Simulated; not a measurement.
Neutral americium, 95 electrons, occupied as [Hg] 5f7 6p5 7s2 6f1 (not the ground configuration).

All-electron calculation, scalar-relativistic Kohn-Sham, LDA (Slater exchange, Perdew-Wang correlation), spin-unpolarised, spherical densities, point nucleus. Program: a radial shooting solver on a logarithmic mesh with Libxc functionals.

Energy parts (hartree):
total: -30374.5049
kinetic: 36290.2852
electron-nucleus: -77408.2505
Hartree: 11228.8413
exchange-correlation: -485.3810

Orbitals (lengths in bohr, moments of r in powers of bohr; <r^-3> diverges for s and p1/2; r(max) is where P^2 peaks; r(90%) holds 90 % of the orbital's charge):
orbital  occ.  eigenvalue (hartree)    r(max)  r(90%)      <r>    <r^-3>
1s          2             -4614.898  0.007647  0.0242  0.01299         -
2s          2             -873.8435   0.04591  0.0854  0.05455         -
2p          6             -717.0672   0.03963  0.0840  0.05133     54530
3s          2             -223.0858    0.1303   0.207   0.1409         -
3p          6             -179.9452    0.1339   0.218   0.1459     13390
3d         10             -144.5084    0.1096   0.206   0.1329      1444
4s          2             -58.07277    0.2895   0.435   0.3040         -
4p          6             -44.00965    0.3112   0.475   0.3291      3584
4d         10             -30.55473    0.3139   0.503   0.3407     354.3
4f         14             -16.51439    0.2706   0.515   0.3339     80.32
5s          2             -13.29185    0.5958   0.882   0.6253         -
5p          6              -8.86056    0.6643    1.00   0.7065     885.5
5d         10              -4.39530    0.7470    1.20   0.8245     72.02
5f          7              -0.39829    0.9564    2.10    1.298     7.491
6s          2              -2.18249     1.260    1.96    1.377         -
6p          5              -1.13457     1.517    2.48    1.714     139.4
6f          1              -0.01570     15.54    23.6    16.59  0.003680
7s          2              -0.32280     3.117    5.05    3.516         -

The highest occupied level is 6f at -0.427 eV. The density falls to 0.001 e/bohr^3 at r = 4.86 bohr.

Time and hardware: the run behind this took 0.2 s of wall time on one thread (processor not recorded).
